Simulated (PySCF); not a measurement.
# Ionisation energy along the 8-electron series

Calculated with PySCF 2.14 and a two-component X2C-1e Hamiltonian (Gaussian nucleus, no Breit or QED terms), each ion in its own even-tempered basis scaled to its charge; GMP2 freezes nothing and drops the highest virtual spinors. Values in eV. NIST values: (m) measured, (s) semi-empirical, (t) theoretical.

```json
{"ion": "No⁹⁴⁺", "configuration": "[He] 2s2 2p4", "GHF (spin-free)": "34338.3", "GMP2 (spin-free)": "34340.4", "GHF (screened spin-orbit)": "32742.4", "GMP2 (screened spin-orbit)": "32743.4", "NIST": "32700 ± 400 (t)"}
{"ion": "Rf⁹⁶⁺", "configuration": "[He] 2s2 2p4", "GHF (spin-free)": "35893.4", "GMP2 (spin-free)": "35895.4", "GHF (screened spin-orbit)": "34149.9", "GMP2 (screened spin-orbit)": "34151.0", "NIST": "34100 ± 400 (t)"}
```

(1) Fill in the row of Lr⁹⁵⁺.

## Answers

(1) configuration: [He] 2s2 2p4; GHF (spin-free): 35110.6; GMP2 (spin-free): 35112.7; GHF (screened spin-orbit): 33442.2; GMP2 (screened spin-orbit): 33443.2; NIST: 33400 ± 400 (t).
